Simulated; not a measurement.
C2HF2Ge (SMILES C#[C][Ge]([F])[F]): the energy to break a bond

C2HF2Ge: 6 atoms, total charge 0, spin state doublet. SMILES: `C#[C][Ge]([F])[F]`. The shape was relaxed beforehand at PBE0/def2-SVP.

```xyz
6

C    -0.1912    0.5210    1.7010
C    -0.1398    0.2083    0.5259
Ge   -0.2900   -0.1412   -1.3306
F    -0.2754   -1.8579   -1.5716
F     1.1484    0.4237   -2.1164
H    -0.2099    0.7821    2.7456
```

Wanted: the dissociation energy of the C2–C1 bond into singlet GeCF2 and doublet CH (shapes relaxed at PBE0/def2-SVP, no zero-point term). 1 Eh = 2625.50 kJ/mol = 27.2114 eV. Totals in Eh; open shells run unrestricted unless said.

```tsv
level	program	C2HF2Ge	singlet GeCF2	doublet CH
USVWN5/def2-SVP	unnamed code	-2347.869239	-2309.413585	-38.044442
UBLYP/def2-SVP	unnamed code	-2353.005474	-2314.219548	-38.430967
UB3LYP/def2-SVP	unnamed code	-2353.028445	-2314.217282	-38.449253
```

Q: Work out the dissociation energy at each level.

A: 
1. USVWN5/def2-SVP: (-2309.413585) + (-38.044442) − (-2347.869239) = 0.411212 Eh = 1079.6 kJ/mol = 11.19 eV.
2. UBLYP/def2-SVP: (-2314.219548) + (-38.430967) − (-2353.005474) = 0.354959 Eh = 931.9 kJ/mol = 9.66 eV.
3. UB3LYP/def2-SVP: (-2314.217282) + (-38.449253) − (-2353.028445) = 0.361910 Eh = 950.2 kJ/mol = 9.85 eV.

The levels span 932 to 1080 kJ/mol; no measured value is set beside them. A fragment with an even electron count was run as a singlet and may have a lower triplet. Relativity is left out. A bond enthalpy at 298 K also holds the loss of zero-point energy and thermal terms.

Time and hardware: 9 timed runs behind this (inputs of 2 to 6 atoms) needed 0.28 to 6.3 s of wall time each (median 2.1 s), on one thread of Arm Neoverse V1. Launch command of the longest: `dft run input.yaml --threads 1 --pin off --max-ram 3480MiB --events-out events.jsonl --progress --plain --runs-dir runs`. The hosts were shared with other jobs. The program was a development build.
